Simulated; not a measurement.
Reactions of `[F][In]([F])[Cl]`.

Computed with an electronic-structure code on PBE0-D4/def2-TZVP structures; ΔE is electronic, products minus reactants. CCSD(T)/CBS adds triple-zeta CCSD(T) − MP2 to the extrapolated MP2 energy (def2 sets, frozen cores). This one scheme is used for every species. Functionals use def2-TZVPP. def2 core potentials past Kr. For Hf, In, Se, Zr outer-core shells are correlated without core-valence functions, which leaves a few kJ/mol of doubt a bond. Scalar relativity is left out up to krypton. Each species was taken in one conformer, which may not be the lowest. Close contacts that the SMILES don't draw, and that count in the energies: F···In 2.52 Å in `[F][In]([F])[O]CC(F)(F)F`.

```
                                                                                           reaction  CCSD/CBS(def2) (kJ/mol)  PBE-D4 (kJ/mol)  MP2/CBS(def2) (kJ/mol)  CCSD(T)/CBS(def2) (kJ/mol)
                            `[F][In]([F])[Cl]` + `O=C/C=C\O` → `[F][In-]1([Cl])[O]C=CC=[O+]1` + H–F                     -104              -69                    -104                        -103
                          `[F][In]([F])[Cl]` + `CCCCC(C)(C)C` → `C[C](C)(C)[In]([F])[Cl]` + `CCCCF`                       90               77                      92                          90
                               `[F][In]([F])[Cl]` + `C=CC=[Se]` → `C=[CH][In]([F])[Cl]` + `FC=[Se]`                       98               89                     102                          99
                                    `[F][In]([F])[Cl]` + `O[SiH3]` → `[F][In]([Cl])[O][SiH3]` + H–F                        2               16                      -3                           1
                  `[F][In]([F])[Cl]` + `C[Si](F)(Cl)[SeH]` → `[F][In]([Cl])[SeH]` + `C[Si](F)(F)Cl`                     -169             -151                    -165                        -165
`[F][In]([F])[Cl]` + `[OH][Hf]([Cl])([Cl])[SeH]` → `[F][In]([Cl])[SeH]` + `[OH][Hf]([F])([Cl])[Cl]`                     -152             -152                    -147                        -148
                                              `[F][In]([F])[Cl]` + CH₃SH → `C[S][In]([F])[F]` + HCl                       15                7                       9                          12
  `[F][In]([F])[Cl]` + `O=C=[N][Zr]([F])([F])[F]` → `O=C=[N][In]([F])[F]` + `[F][Zr]([F])([F])[Cl]`                       27               31                      24                          25
                               `[F][In]([F])[Cl]` + `OCC(F)(F)F` → `[F][In]([F])[O]CC(F)(F)F` + HCl                       74               78                      71                          70
                                                     `[F][In]([F])[Cl]` + H₂ → `[F][InH][Cl]` + H–F                        6               11                      13                          10
```

Largest T1 diagnostic: 0.018, for `O=C=[N][Zr]([F])([F])[F]`.

Wall-clock times of runs on species here (2 to 26 atoms): PBE-D4/def2-TZVPP single point (27 runs), 0.1 to 9.5 s each on 2 to 6 threads, plus one NVIDIA H100 GPU for 4 of the runs; PBE0-D4/def2-TZVPP single point (27 runs), 0.05 to 7.5 s each on 2 to 6 threads, plus one NVIDIA H100 GPU for 4 of the runs; PBE0-D4/def2-TZVP relaxation (27 runs), 0.15 to 60 s each on 2 to 6 threads, plus one NVIDIA H100 GPU for 5 of the runs; CCSD(T)/def2-TZVPP single point (27 runs), 0.1 s to 12 min each on 2 to 6 threads, plus one NVIDIA H100 GPU for 6 of the runs; PBE0-D4/def2-TZVP vibrational analysis (25 runs), 0.15 s to 5.4 min each on 2 to 4 threads, plus one NVIDIA H100 GPU for 3 of the runs. They ran on various AMD EPYC, Arm Neoverse and Intel Xeon processors (where recorded). Some hosts and some GPUs were shared, and the program was a development build.
